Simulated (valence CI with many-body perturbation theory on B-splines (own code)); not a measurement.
Values are calculated unless marked as measured or tabulated.
**At43+: what each term of the Hamiltonian does**

Method: configuration interaction combined with many-body perturbation theory (CI+MBPT): six valence electrons over a frozen Dirac-Fock core [Kr], radial functions for each j: 7 s, 7 p, 8 d, 6 f, 4 g, 1 h, with the one-electron correlation potential Σ1, the two-electron term Σ2, the three-electron term Σ3, Breit, model QED; selected CI, second order for the rest, scaled by the run's own slope (own B-spline code, finite nucleus).

No measured spectrum was set against this ion. As an estimate, large intervals hold to a few tenths of a per cent, small ones and those within an open d or f shell to about a per cent. Among the levels kept, up to 710 cm⁻¹ of a level comes from second order outside the variational space, and about a tenth of that is noise between levels of different J, which matters for small intervals. Only levels of the ground parity were solved; by the run's estimate the other parity begins above the list, which can be wrong where configurations are misplaced.

Each rung adds one term. CI alone is the Dirac-Coulomb CI over the frozen core; QED comes last and gives the full result, which names the levels. Energies are above (4d3/2^4 4d5/2^2) J=4 on the same rung, in eV.

Levels are named by their leading jj configuration (3d3/2^4 stands for four electrons in 3d with j = 3/2), which in mixed levels can hold well under half, so a name can repeat and another be missing. Letters in brackets count levels of one name in rising energy.

| Level | CI alone | + Σ1 | + Σ2 | + Σ3 | + Breit | Full |
| --- | --- | --- | --- | --- | --- | --- |
| (4d3/2^4 4d5/2^2) J=2 | 3.47 | 3.47 | 3.48 | 3.30 | 3.41 | 3.41 |
| (4d3/2^4 4d5/2^2) J=0 | 11.73 | 11.73 | 12.07 | 11.77 | 11.97 | 11.97 |
| (4d3/2^3 4d5/2^3) J=3 [a] | 33.38 | 33.52 | 33.84 | 33.87 | 33.29 | 33.38 |
| (4d3/2^3 4d5/2^3) J=4 [a] | 34.33 | 34.47 | 34.64 | 34.65 | 34.01 | 34.10 |
| (4d3/2^3 4d5/2^3) J=1 [a] | 35.52 | 35.66 | 36.09 | 36.03 | 35.53 | 35.62 |
| (4d3/2^3 4d5/2^3) J=5 | 38.81 | 38.95 | 38.85 | 38.73 | 37.94 | 38.03 |
| (4d3/2^3 4d5/2^3) J=6 | 39.38 | 39.52 | 39.30 | 39.17 | 38.27 | 38.37 |
| (4d3/2^3 4d5/2^3) J=2 [a] | 41.50 | 41.64 | 41.76 | 41.42 | 40.83 | 40.92 |
| (4d3/2^3 4d5/2^3) J=3 [b] | 42.33 | 42.47 | 42.50 | 42.27 | 41.62 | 41.71 |
| (4d3/2^3 4d5/2^3) J=0 | 46.23 | 46.37 | 46.20 | 45.83 | 45.26 | 45.35 |
| (4d3/2^3 4d5/2^3) J=1 [b] | 48.35 | 48.49 | 48.47 | 48.09 | 47.62 | 47.71 |
| (4d3/2^3 4d5/2^3) J=4 [b] | 49.04 | 49.19 | 49.17 | 48.78 | 48.08 | 48.18 |
| (4d3/2^3 4d5/2^3) J=2 [b] | 48.87 | 49.02 | 49.10 | 48.74 | 48.15 | 48.25 |
| (4d3/2^3 4d5/2^3) J=3 [c] | 49.74 | 49.88 | 49.77 | 49.33 | 48.74 | 48.84 |
| (4d3/2^2 4d5/2^4) J=2 [a] | 69.74 | 70.01 | 70.75 | 70.62 | 69.45 | 69.64 |
| (4d3/2^2 4d5/2^4) J=0 [a] | 70.91 | 71.18 | 72.01 | 71.94 | 70.83 | 71.01 |
| (4d3/2^2 4d5/2^4) J=4 [a] | 73.37 | 73.65 | 74.11 | 73.91 | 72.58 | 72.76 |
| (4d3/2^2 4d5/2^4) J=3 [a] | 74.44 | 74.72 | 75.12 | 74.91 | 73.68 | 73.86 |
| (4d3/2^2 4d5/2^4) J=5 | 75.87 | 76.15 | 76.37 | 76.17 | 74.72 | 74.91 |
| (4d3/2^2 4d5/2^4) J=6 | 78.16 | 78.44 | 78.47 | 78.18 | 76.60 | 76.78 |
| (4d3/2^2 4d5/2^4) J=3 [b] | 78.53 | 78.80 | 79.09 | 78.76 | 77.46 | 77.65 |
| (4d3/2^2 4d5/2^4) J=1 | 79.09 | 79.36 | 79.65 | 79.24 | 78.06 | 78.24 |
| (4d3/2^2 4d5/2^4) J=4 [b] | 81.00 | 81.28 | 81.42 | 81.06 | 79.65 | 79.83 |
| (4d3/2^2 4d5/2^4) J=2 [b] | 81.25 | 81.53 | 81.78 | 81.24 | 79.96 | 80.14 |
| (4d3/2^2 4d5/2^4) J=2 [c] | 86.34 | 86.61 | 87.13 | 86.53 | 85.34 | 85.52 |
| (4d3/2^2 4d5/2^4) J=4 [c] | 88.89 | 89.17 | 89.31 | 88.77 | 87.46 | 87.64 |
| (4d3/2^2 4d5/2^4) J=2 [d] | 96.72 | 97.00 | 97.02 | 96.22 | 95.04 | 95.23 |
| (4d3/2^2 4d5/2^4) J=0 [b] | 104.70 | 104.98 | 105.16 | 104.16 | 103.08 | 103.27 |
| (4d3/2 4d5/2^5) J=1 | 109.48 | 109.89 | 111.15 | 110.77 | 108.99 | 109.27 |
| (4d3/2 4d5/2^5) J=4 | 116.36 | 116.77 | 117.58 | 117.08 | 115.07 | 115.35 |
| (4d3/2 4d5/2^5) J=2 | 118.68 | 119.09 | 119.89 | 119.22 | 117.34 | 117.62 |

**Question.** How does the ionisation energy move along the ladder, and which term matters most?

**Answer.** CI alone 2198.4, + Σ1 2201.1, + Σ2 2205.4, + Σ3 2205.5, + Breit 2204.5, + QED 2204.6 eV. The largest step is Σ2, 4.3 eV. NIST lists 2203 ± 4 eV (theoretical).

The run behind this took 17 min of wall time on one thread of Intel Xeon at 2.3 GHz. The host was shared with other jobs.
